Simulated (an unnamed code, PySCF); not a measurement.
H3F3Ge2, singlet, geometry from GFN2-xTB, with bond 1-2 at 1.8 times its length. Base run: CASSCF(6,6)/STO-3G (PySCF).

The PySCF input:
```python
from pyscf import gto, scf, mcscf
import numpy

mol = gto.Mole()
mol.atom = '''
    F     2.321733   -0.722381    2.551844
    Ge    0.678435   -0.023885   -0.051030
    F     1.509445    1.434526   -0.558521
    F     1.371187   -1.180029   -1.172864
    Ge   -1.732197    0.060984    0.130292
    H    -2.077278    1.292323    0.905888
    H    -2.168853   -1.178234    0.844784
    H    -2.281590    0.115725   -1.259672
'''
mol.basis = 'sto-3g'
mol.charge = 0
mol.spin = 0
mol.verbose = 4
mol.build()

mf = scf.RHF(mol)
mf.kernel()
mc = mcscf.CASSCF(mf, 6, 6)
mc.fix_spin_(ss=0.0)
mc.kernel()
occ = numpy.linalg.eigvalsh(mc.fcisolver.make_rdm1(mc.ci, mc.ncas, mc.nelecas))[::-1]
ss = mc.fcisolver.spin_square(mc.ci, mc.ncas, mc.nelecas)[0]
print('natural occupations', occ.round(4), ' <S^2>', round(ss, 4))
```

Programs used: unnamed code, PySCF; a row that names a program was run with it.

Each row names what was changed in the base input (with any setting that the change needs).

| change | ΔE vs base (mEh) | natural occupations | <S^2> of the state | outcome |
|---|---|---|---|---|
| base | 0.000 | 1.99 1.96 1.22 0.79 0.04 0.00 | 0.00 | converged |
| orbitals = fixed (CASCI); correction = SC-NEVPT2 | -67.195 | 2.00 2.00 1.23 0.77 0.00 0.00 | 0.00 | converged |
| active space = 6 electrons, 7 orbitals | - | - | - | not converged |
| conv_tol = 1e-5 | 0.223 | 1.99 1.96 1.22 0.79 0.04 0.00 | 0.00 | converged |
| active space = 4 electrons, 6 orbitals | - | - | - | not converged |
| correction = SC-NEVPT2 | ___ | 1.99 1.96 1.22 0.79 0.04 0.00 | 0.00 | converged |
| code = unnamed; correction = SC-NEVPT2, all electrons | -77.445 | - | - | converged |
| orbitals = fixed (CASCI) | ___ | 2.00 2.00 1.23 0.77 0.00 0.00 | 0.00 | converged |
| fix_spin_ = off | -0.004 | 1.99 1.96 1.22 0.79 0.04 0.00 | 0.00 | converged |
| solver = newton | 1.521 | 1.99 1.96 1.22 0.78 0.04 0.01 | 0.00 | converged |
| state_average = 2 states | 8.582 | - | - | converged |

Task: Fill in the missing entries.

Result: 
- correction = SC-NEVPT2, ΔE vs base (mEh): -75.269
- orbitals = fixed (CASCI), ΔE vs base (mEh): 36.832

Active orbitals are taken around the Fermi level unless the row says otherwise; CASSCF can end in different local minima, and two programs can end on different orbitals. State-averaged rows give the lowest state.
